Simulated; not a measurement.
Here is a job for the program.
Input:
```yaml
crystal:
  periodic: [false, false, false]
  atoms:
    - {symbol: C, position_ang: [-0.98699943, -0.45547695, 0.34789029]}
    - {symbol: C, position_ang: [-0.78858205, 0.72851015, -0.38738364]}
    - {symbol: N, position_ang: [0.52843173, 0.87235337, -0.56904093]}
    - {symbol: C, position_ang: [1.10903837, -0.17053811, 0.02466777]}
    - {symbol: N, position_ang: [0.21684128, -0.98695486, 0.58561766]}
    - {symbol: H, position_ang: [-1.88968967, -0.91709980, 0.69350309]}
    - {symbol: H, position_ang: [-1.49508281, 1.43758016, -0.76878885]}
    - {symbol: H, position_ang: [2.16712002, -0.33324054, 0.04820214]}
basis:
  gaussian:
    orbitals: cc-pVDZ
magnetization: {spin_polarized: true, initial_magnetization: 1}
correlation: {method: ccsd_t, diis_vectors: 2}
```

### Question
What does this run give for the coupled-cluster correlation energy (without the perturbative part), MP2 correlation energy, SCF-reference <S^2>, total energy, T1 diagnostic, number of basis functions?

### Answer

- coupled-cluster correlation energy (without the perturbative part): -0.7018 Eh
- MP2 correlation energy: -0.6625 Eh
- SCF-reference <S^2>: 0.922
- total energy: -224.9422 Eh
- T1 diagnostic: 0.028
- number of basis functions: 85
